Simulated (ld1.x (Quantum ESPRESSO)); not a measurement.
Logarithmic derivatives: Cf, PAW

| Item | Value |
| --- | --- |
| Element | californium |
| Generator | ld1.x (Quantum ESPRESSO) 7.5 |
| Type | PAW |
| Functional | BP86 |
| Relativity | scalar-relativistic |
| Frozen core | [Xe] 4f14 5d10 |
| Valence charge | 20 |
| Reference configuration | 5f10 6s2 6p6 6d0 7s2 7p0 |
| Partial waves | 6s (bound): rcut 1.80, rcutus 2.25 bohr; 7s (bound): rcut 1.80, rcutus 2.25 bohr; 6p (bound): rcut 2.20, rcutus 2.85 bohr; 7p (bound, empty): rcut 2.20, rcutus 2.85 bohr; 6d (bound, empty): rcut 3.15, rcutus 4.25 bohr; 6d channel at 0.85 Ry: rcut 3.15, rcutus 4.25 bohr; 5f (bound): rcut 0.80, rcutus 1.05 bohr; 5f channel at 4.95 Ry: rcut 0.80, rcutus 1.05 bohr |
| Local potential | all-electron potential smoothed inside 0.90 bohr (lloc = -1) |
| Core correction | Bessel-smoothed model core, default radius (core density twice the valence density) |
| Augmentation charge | BESSEL, radius 0.80 bohr |

The phase is arctan(r·u′/u) with u = r·R(r), unwrapped; energies in Ry, scanned from -6 to 5 Ry. A pole is an energy at which the radial function vanishes at the test radius. The pseudo phase is shifted by a multiple of π to meet the all-electron one at the reference energy, and phase errors are pseudo minus all-electron; the curves can meet again beyond the range given. Levels narrower than the energy grid can be missing from the lists of poles. n/a: not evaluated, since a narrow level or a reset projector energy made the automatic matching unsafe.

Task: For each channel, where are the poles, and over which energies does the pseudopotential scatter like the atom?

Result:

| channel | radius (bohr) | reference energy (Ry) | poles, all-electron | poles, pseudo | unbroken range about the reference energy with phases within 0.05 rad | phase error 1 Ry above the reference energy (rad) |
| --- | --- | --- | --- | --- | --- | --- |
| s | 4.58 | -0.30 | 0.07, 2.73 | 0.07, 2.57 | below 1.1 | -0.003 |
| p | 4.58 | -0.07 | -1.78, 0.81, 3.82 | -1.78, 0.80, 3.34 | below 1.6 | -0.004 |
| d | 4.58 | -0.07 | 0.13, 2.09 | 0.13, 1.93, 4.04 | below 2.1 | -0.002 |
| f | 4.58 | -0.31 | 1.55, 4.09 | 1.55, 4.09 | n/a | n/a |

Note: ghost state, extra bound levels that the all-electron valence spectrum of the same l lacks: d at -115.7 eV (s, p not tested). A true bound ghost makes a file unfit for plane-wave use. Its overlap operator is not positive definite in a basis up to 400 Ry (lowest eigenvalue s -0.06, p -0.91), so the file is unfit for use: the generalised eigenproblem breaks down once the basis is large enough, and its test numbers describe a broken file.

Phases in the f channel:

```json
{"E (Ry)": "-6.00", "all-electron": "1.484", "pseudo": "1.484"}
{"E (Ry)": "-5.48", "all-electron": "1.480", "pseudo": "1.480"}
{"E (Ry)": "-4.96", "all-electron": "1.475", "pseudo": "1.475"}
{"E (Ry)": "-4.44", "all-electron": "1.470", "pseudo": "1.470"}
{"E (Ry)": "-3.92", "all-electron": "1.464", "pseudo": "1.464"}
{"E (Ry)": "-3.40", "all-electron": "1.457", "pseudo": "1.457"}
{"E (Ry)": "-2.88", "all-electron": "1.448", "pseudo": "1.448"}
{"E (Ry)": "-2.36", "all-electron": "1.437", "pseudo": "1.437"}
{"E (Ry)": "-1.84", "all-electron": "1.421", "pseudo": "1.421"}
{"E (Ry)": "-1.32", "all-electron": "1.400", "pseudo": "1.400"}
{"E (Ry)": "-0.80", "all-electron": "1.364", "pseudo": "1.364"}
{"E (Ry)": "-0.28", "all-electron": "-1.774", "pseudo": "-1.774"}
{"E (Ry)": "0.24", "all-electron": "-2.025", "pseudo": "-2.025"}
{"E (Ry)": "0.76", "all-electron": "-3.731", "pseudo": "-3.731"}
{"E (Ry)": "1.28", "all-electron": "-4.612", "pseudo": "-4.612"}
{"E (Ry)": "1.80", "all-electron": "-4.783", "pseudo": "-4.783"}
{"E (Ry)": "2.32", "all-electron": "-5.015", "pseudo": "-5.015"}
{"E (Ry)": "2.84", "all-electron": "-7.283", "pseudo": "-7.282"}
{"E (Ry)": "3.36", "all-electron": "-7.736", "pseudo": "-7.736"}
{"E (Ry)": "3.88", "all-electron": "-7.830", "pseudo": "-7.830"}
{"E (Ry)": "4.40", "all-electron": "-7.888", "pseudo": "-7.888"}
{"E (Ry)": "4.92", "all-electron": "-7.958", "pseudo": "-7.958"}
```

The run behind this took 4.1 s (wall time) on one thread (processor not recorded).
